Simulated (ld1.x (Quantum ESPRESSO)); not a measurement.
How hard is this iron PAW potential?

* Element: Fe (Z = 26)
* Generator: ld1.x (Quantum ESPRESSO) 7.5
* Type: PAW
* Functional: Wu–Cohen
* Relativity: scalar-relativistic
* Frozen core: [Ar]
* Valence charge: 8
* Reference configuration: 3d5 4s0 4p0 (charge +3)
* Partial waves: 4s (bound, empty): rcut 1.50, rcutus 1.85 bohr; 4s channel at -1.7 Ry: rcut 1.50, rcutus 1.85 bohr; 4p (bound, empty): rcut 1.60, rcutus 1.90 bohr; 4p channel at 1 Ry: rcut 1.60, rcutus 1.90 bohr; 3d (bound): rcut 0.85, rcutus 1.15 bohr; 3d channel at -2.65 Ry: rcut 0.85, rcutus 1.15 bohr
* Local potential: all-electron potential smoothed inside 1.30 bohr (lloc = -1)
* Core correction: Bessel-smoothed model core inside 0.60 bohr
* Augmentation charge: PSQ, inside the norm-conserving radii

The pseudo-atom Hamiltonian at the reference potential is diagonalised in spherical Bessel functions j_l(qr) that vanish at 20 bohr, with q² up to the cutoff. All-electron valence levels (Ry): 4s -2.2819, 4p -1.7569, 3d -3.1766.

Task: How do the lowest levels (Ry) of each channel move with the cutoff, and are there ghosts?

Result:

| cutoff (Ry) | s #1 | s #2 | p #1 | p #2 | p #3 | d #1 | f #1 | Σ f·Δε (mRy) |
| --- | --- | --- | --- | --- | --- | --- | --- | --- |
| 8 | -3.8058 | -2.2520 | -1.7491 | -0.7961 | -0.4664 | -1.3956 | -0.6236 | 8905.3 |
| 15 | -6.4023 | -2.2814 | -1.7564 | -0.7992 | -0.4677 | -1.6243 | -0.6263 | 7761.4 |
| 25 | -7.3480 | -2.2818 | -1.9425 | -1.7567 | -0.7987 | -2.1649 | -0.6270 | 5058.6 |
| 40 | -7.6083 | -2.2819 | -2.4659 | -1.7569 | -0.7991 | -2.8792 | -0.6271 | 1487.0 |
| 60 | -7.6314 | -2.2819 | -2.5183 | -1.7569 | -0.7991 | -3.1426 | -0.6271 | 170.3 |
| 90 | -7.6329 | -2.2819 | -2.5249 | -1.7570 | -0.7991 | -3.1752 | -0.6271 | 7.1 |
| 120 | -7.6330 | -2.2819 | -2.5249 | -1.7570 | -0.7991 | -3.1762 | -0.6271 | 2.2 |
| 180 | -7.6330 | -2.2819 | -2.5250 | -1.7570 | -0.7991 | -3.1766 | -0.6271 | 0.4 |
| 400 | -7.6330 | -2.2819 | -2.5250 | -1.7570 | -0.7991 | -3.1766 | -0.6271 | 0.0 |

Result: ghost states, extra bound levels that the all-electron valence spectrum of the same l lacks: s at -103.9 eV, p at -34.4 eV (a true bound ghost makes a file unfit for plane-wave use); 10 mRy is reached at 80 Ry and 1 mRy at 140 Ry.

Test run stopped at test 1 of 7 (negative rho).

The run behind this needed 0.79 s (wall time) on one thread (processor not recorded).
